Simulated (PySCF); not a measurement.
**Assigning NMR signals**

Molfile (atoms numbered from 1):
```
C6H4N2O
     RDKit          3D

 13 13  0  0  0  0  0  0  0  0999 V2000
    3.5426   -1.2781   -0.0139 N   0  0  0  0  0  0  0  0  0  0  0  0
    2.5296   -0.7444   -0.0019 C   0  0  0  0  0  0  0  0  0  0  0  0
    1.2453   -0.1316    0.0084 C   0  0  0  0  0  0  0  0  0  0  0  0
    0.1134   -0.9445   -0.0379 C   0  0  0  0  0  0  0  0  0  0  0  0
   -1.1347   -0.3286   -0.0273 C   0  0  0  0  0  0  0  0  0  0  0  0
   -2.2900   -1.0193   -0.0689 O   0  0  0  0  0  0  0  0  0  0  0  0
   -1.1839    1.0652    0.0288 C   0  0  0  0  0  0  0  0  0  0  0  0
    0.0091    1.7657    0.0706 C   0  0  0  0  0  0  0  0  0  0  0  0
    1.1986    1.1958    0.0612 N   0  0  0  0  0  0  0  0  0  0  0  0
    0.2111   -2.0205   -0.0809 H   0  0  0  0  0  0  0  0  0  0  0  0
   -2.1220   -1.9696   -0.1087 H   0  0  0  0  0  0  0  0  0  0  0  0
   -2.1384    1.5644    0.0386 H   0  0  0  0  0  0  0  0  0  0  0  0
    0.0149    2.8461    0.1140 H   0  0  0  0  0  0  0  0  0  0  0  0
  1  2  3  0
  2  3  1  0
  3  4  2  0
  4  5  1  0
  5  6  1  0
  5  7  2  0
  7  8  1  0
  8  9  2  0
  9  3  1  0
  4 10  1  0
  6 11  1  0
  7 12  1  0
  8 13  1  0
M  END
```

PySCF 2.14.0 with density-fitted response routines calculation with shielding tensors at PBE0/pcSseg-1 (GIAO) and GFN2-xTB structure; single conformer, in vacuum, no relativistic terms.

Shifts are taken against calculated references (same method and geometry level): ¹³C and ¹H against TMS.

(1) Assign these signals to the numbered atoms. ¹³C{¹H} NMR (computed): δ 170.0, 157.5, 140.7, 122.7, 121.6, 117.8.

(2) Assign these signals to the numbered atoms. ¹H NMR (400 MHz, computed): δ 8.89 (d, 1H), 7.13 (d, 1H), 7.04 (s, 1H), 4.86 (br s, 1H).

## Answers

(1) 
| δ (ppm) | atoms | environment | reason |
| --- | --- | --- | --- |
| 170.0 | C5 | aromatic carbon bearing oxygen | an ipso carbon deshielded by its heteroatom |
| 157.5 | C8 | aromatic CH next to a ring nitrogen | the adjacent pyridine-type nitrogen withdraws density from it |
| 140.7 | C3 | substituted aromatic carbon next to a ring nitrogen | – |
| 122.7 | C2 | nitrile carbon | this is the usual window of a C≡N carbon, which has no attached hydrogen |
| 121.6 | C4 | aromatic CH | – |
| 117.8 | C7 | aromatic CH | π donation from the O or N substituent raises the electron density at positions ortho and para to it |

C2 and C4 lie closer than the usual error of such a calculation, so a measured spectrum could show them in the other order.

(2) 
8.89 → H13, hydrogen on an aromatic CH next to a ring nitrogen: ring current plus the neighbouring ring nitrogen
7.13 → H12, hydrogen on an aromatic CH: the ring current deshields protons in the ring plane
7.04 → H10, hydrogen on an aromatic CH
4.86 → H11, hydrogen on a phenol-type oxygen: labile proton, position sensitive to the medium

H12 and H10 lie closer than the usual error of such a calculation, so a measured spectrum could show them in the other order.

OH and NH positions are those of a molecule without intermolecular hydrogen bonds; in solution they move with solvent, concentration and temperature, and exchange usually removes their couplings. Shifts are as computed. Against solution values, carbons near 30 ppm lie about +3 ppm off and those near 130 ppm about +5 ppm. Of 1211 compounds with measured shifts, 218 miss one by over three times the rms of a fit or turn the order of signals round; such compounds aren't used in these exercises. No couplings were computed; multiplicities are counted from neighbouring protons, with m where these are inequivalent, close in shift, in a saturated or five-membered ring or joined by F or P, and br s for small geminal =CH2 splittings.

Cost: the PBE0/pcSseg-1 NMR shielding run behind this (13 atoms in its input) needed 25 s on one thread of Arm Neoverse V1, with a peak memory of 0.76 GiB. The host was shared with other jobs, which can slow a run.
